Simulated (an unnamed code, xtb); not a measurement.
## Relative energy of two structures of CH6BNaSe

We compare I, a singlet given by its coordinates, with II, a singlet given by its coordinates. Both are isolated molecules in the gas phase, relaxed with PBE0-D3(BJ)/def2-SVP.

I (Å):

```yaml
atoms:
  - { symbol: C, position_ang: [-3.2621, 0.2980, -0.1851] }
  - { symbol: B, position_ang: [-3.0342, -0.7472, 1.0382] }
  - { symbol: Na, position_ang: [-0.7124, -0.7226, 0.0529] }
  - { symbol: Se, position_ang: [-1.6516, 0.0416, 2.4837] }
  - { symbol: H, position_ang: [-2.3796, 0.6463, -0.7703] }
  - { symbol: H, position_ang: [-3.7338, 1.2271, 0.1746] }
  - { symbol: H, position_ang: [-3.9532, -0.1395, -0.9263] }
  - { symbol: H, position_ang: [-2.4801, -1.8143, 0.6871] }
  - { symbol: H, position_ang: [-4.0670, -1.0206, 1.6203] }
  - { symbol: H, position_ang: [-1.8783, 1.4681, 2.1994] }
```

Close contacts (Å): C1–B2 1.63, C1–Na3 2.76, B2–Na3 2.52, B2–Se4 2.15, Na3–Se4 2.72, C1–H5 1.11, C1–H6 1.10, C1–H7 1.10, B2–H8 1.25, B2–H9 1.22, Na3–H5 2.31, Na3–H8 2.17, Se4–H10 1.47.

II (Å):

```xyz
10

C    -3.5045   -1.3556    1.4165
B    -1.8355    0.6478   -0.2321
Na   -3.0170    2.3477    1.0790
Se   -2.0244   -0.1194    1.7136
H    -1.3073   -0.1435   -0.9875
H    -1.1476    1.6725   -0.0849
H    -2.9817    0.9441   -0.6266
H    -4.3558   -0.8475    0.9423
H    -3.8172   -1.7769    2.3813
H    -3.1639   -2.1664    0.7584
```

Close contacts (Å): C1–Se4 1.95, B2–Na3 2.45, B2–Se4 2.10, Na3–Se4 2.73, C1–H8 1.10, C1–H9 1.10, C1–H10 1.10, B2–H5 1.21, B2–H6 1.24, B2–H7 1.25, Na3–H6 2.30, Na3–H7 2.21.

Energies in hartree; the thermal terms are from PBE0-D3(BJ)/def2-SVP harmonic frequencies (ideal gas, rigid rotor, one conformer each, 298.15 K, 1 atm) and include the zero-point energy:

|  | I | II |
| --- | --- | --- |
| E, CCSD(T)/def2-SVP | −2627.946631 | −2627.932213 |
| E, MP2/def2-SVP | −2627.893201 | −2627.879114 |
| E, MP2/def2-TZVPP | −2628.579201 | −2628.569408 |
| zero-point energy | 0.067525 | 0.068400 |
| H(298 K) − E | 0.075225 | 0.076290 |
| G(298 K) − E | 0.036554 | 0.036856 |

Task: Correct the CCSD(T) difference for the basis set by the MP2 change, then work out ΔE, ΔE₀, ΔH and ΔG for I → II in kJ/mol (1 Eh = 2625.50 kJ/mol) and the equilibrium ratio [II]/[I].

Result: 1. Differences II − I: CCSD(T) +0.014418, MP2 in the small set +0.014087, MP2 in the large set +0.009793 Eh.
2. ΔE = +0.014418 + (+0.009793 − (+0.014087)) = +0.010124 Eh = +26.58 kJ/mol.
3. ΔE₀ = ΔE + ΔZPE = +0.010124 + (+0.000875) Eh = +28.88 kJ/mol.
4. ΔH = ΔE + (+0.001065) Eh = +29.38 kJ/mol.
5. ΔG = ΔE + (+0.000302) Eh = +27.37 kJ/mol, so ΔS = (ΔH − ΔG)/T = +6.7 J/(mol K).
6. kT = 0.9442 mEh, so K = [II]/[I] = exp(−ΔG/kT) = exp(−11.04) ≈ 1.6 × 10^−5.

Structure I is favoured at this temperature. An error of 4 kJ/mol in ΔG would change K by a factor of 5. Mirror images and further conformers aren't counted.

Other levels gave ΔE = +33.7 (PBE0-D3(BJ)/def2-SVP); +35.0 (HF/def2-SVP); +37.0 (MP2/def2-SVP); +37.9 (CCSD(T)/def2-SVP) kJ/mol. The correlated steps freeze 12 core orbitals; the filled d shell of Se is correlated; the last core shell of Na is correlated, in a basis made for valence electrons. Programs: unnamed code.

The unnamed code was a development build.
